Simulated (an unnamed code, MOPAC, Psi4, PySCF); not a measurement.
System: 2-methyl-N-silylpropan-2-amine, C$_{4}$H$_{13}$NSi (charge 0, singlet). SMILES: CC(C)(N[SiH3])C
Structure (B3LYP-D3(BJ)/def2-TZVP (unnamed code) minimum search):
```xyz
19

C     -1.4149    -0.4930     1.1994
C     -0.8077    -0.0181    -0.1297
C     -1.7946     0.9058    -0.8489
C     -0.4991    -1.2266    -1.0159
N      0.4354     0.7313     0.1087
Si     2.0235     0.1027     0.3213
H     -1.6347     0.3606     1.8442
H     -0.7170    -1.1444     1.7278
H     -2.3443    -1.0440     1.0380
H     -1.3785     1.2406    -1.7997
H     -2.0083     1.7885    -0.2407
H     -2.7407     0.3960    -1.0400
H     -0.0580    -0.9108    -1.9619
H      0.1944    -1.9144    -0.5258
H     -1.4133    -1.7820    -1.2276
H      0.2623     1.6300     0.5346
H      2.5748    -0.4575    -0.9359
H      2.1304    -0.9778     1.3411
H      2.8539     1.2493     0.7579
```

Quantity: vertical ionisation energy to the doublet, in eV. Set-up: open shells spin-unrestricted; 6-311+G** with 5d, 6d on Na to Ar in the unnamed code; PM7 with its own dispersion and hydrogen-bond terms; no dispersion term unless named; valence correlation only; non-relativistic; spin-orbit terms left out; six Cartesian d functions in 6-31G* and its kin unless marked 5d; each state is the SCF solution reached for its charge and spin. First-principles rows: single points at B3LYP-D3(BJ) geometries (unnamed code). Semi-empirical rows: differences of heats of formation at the shared geometry for vertical values.

```tsv
level	program	vertical ionisation energy to the doublet (eV)
PM3	MOPAC	7.73
PM7	MOPAC	8.27
HF/6-31G*	unnamed code	7.52
HF/6-311+G**	unnamed code	7.56
PBE/6-31G*	unnamed code	8.18
B3LYP/STO-3G	unnamed code	6.00
B3LYP/6-31G*	unnamed code	8.41
M06-2X/6-31G* (5d)	PySCF	8.69
wB97X-D/6-31G*	Psi4	8.52
MP2/6-31G*	unnamed code	8.55
PBE/def2-TZVPD	unnamed code	8.40
wB97M-V/def2-TZVPD	unnamed code	8.78
wB97X-V/def2-TZVPD	unnamed code	8.76
```

No value to compare with is used here. The 10 habitual levels span 6.00 (B3LYP/STO-3G) to 8.69 eV (M06-2X/6-31G* (5d)); wB97X-V/def2-TZVPD gives 8.76.

The levels are drawn from those run, B3LYP/6-31G* more often than the rest, none by its result; left out are runs that failed, that the program found above a lower state of the same kind, or whose <S^2> lies over 0.5 above the pure value.
